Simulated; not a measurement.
Geometry (Å), basis def2-TZVPD:
```xyz
9

C     -2.25085    -0.02756    -0.11566
C     -1.11033     0.12751     0.49177
C      0.12917    -0.71272     0.20559
C      1.27050     0.11342    -0.17756
N      2.15945     0.77999    -0.47294
H     -2.69045    -0.63858    -0.88760
H     -0.98963     0.88681     1.26096
H     -0.07016    -1.43335    -0.58841
H      0.40315    -1.27865     1.10084
```

Output of a run of the program:

```
Functional definition: B3LYP
integrals: 0.11 GiB planned
1079 factors; their error is unknown
mean field: 1.46 GiB planned
mean field evaluation 1: about -5693.4479 eV, gradient 4.3e1 eV
mean field evaluation 2: about -5688.0821 eV, gradient 5.4e1 eV
mean field evaluation 4: about -5701.8263 eV, gradient 3.9e0 eV
mean field evaluation 8: about -5701.8978 eV, gradient 1.5e-1 eV
mean field evaluation 16: about -5701.8853 eV, gradient 5.5e-3 eV
mean field -5701.88528795 eV, -209.5404194555 hartree, gradient 4.8e-5 eV, S^2 0.759269; 0 other end points of the search recorded, 0 dependent functions left out
the calculation of the forces begins
reference -5701.88556722 eV, -209.5404297187 hartree; 18, 17 occupied and 203, 204 virtual orbitals, 1079 factors
Total energy: -5701.88556722 eV, -209.5404297187 hartree
Atom 0 at    -2.250845    -0.027564    -0.115657 Å, force    -0.027537     0.000301    -0.004890 eV/Å
Atom 1 at    -1.110335     0.127510     0.491765 Å, force    -0.010673     0.008475     0.010158 eV/Å
Atom 2 at     0.129174    -0.712722     0.205593 Å, force     0.004743    -0.006075     0.001413 eV/Å
Atom 3 at     1.270497     0.113419    -0.177562 Å, force     0.026593     0.005405    -0.006348 eV/Å
Atom 4 at     2.159449     0.779987    -0.472944 Å, force     0.020621     0.007211    -0.005047 eV/Å
Atom 5 at    -2.690452    -0.638581    -0.887603 Å, force    -0.013734    -0.002392    -0.006514 eV/Å
Atom 6 at    -0.989628     0.886814     1.260955 Å, force    -0.006543     0.005746     0.008328 eV/Å
Atom 7 at    -0.070159    -1.433349    -0.588413 Å, force     0.001813    -0.009852    -0.002344 eV/Å
Atom 8 at     0.403152    -1.278648     1.100837 Å, force     0.004719    -0.008819     0.005243 eV/Å
Dipole moment:    -0.547237    -0.537982     0.170250 e Å
```

Question: Write an input that produces this run.

Answer: One answer among several that fit: 
Input:
```yaml
crystal:
  periodic: [false, false, false]
  atoms:
    - {symbol: C, position_ang: [-2.25084546, -0.02756413, -0.11565726]}
    - {symbol: C, position_ang: [-1.11033469, 0.12750955, 0.49176546]}
    - {symbol: C, position_ang: [0.12917447, -0.71272209, 0.20559255]}
    - {symbol: C, position_ang: [1.27049657, 0.11341881, -0.17756154]}
    - {symbol: N, position_ang: [2.15944881, 0.77998730, -0.47294440]}
    - {symbol: H, position_ang: [-2.69045187, -0.63858073, -0.88760347]}
    - {symbol: H, position_ang: [-0.98962825, 0.88681393, 1.26095516]}
    - {symbol: H, position_ang: [-0.07015933, -1.43334932, -0.58841301]}
    - {symbol: H, position_ang: [0.40315246, -1.27864784, 1.10083702]}
basis:
  gaussian:
    orbitals: def2-TZVPD
hamiltonian:
  xc: {name: B3LYP}
magnetization: {spin_polarized: true, initial_magnetization: 1}
output: {forces: true}
```
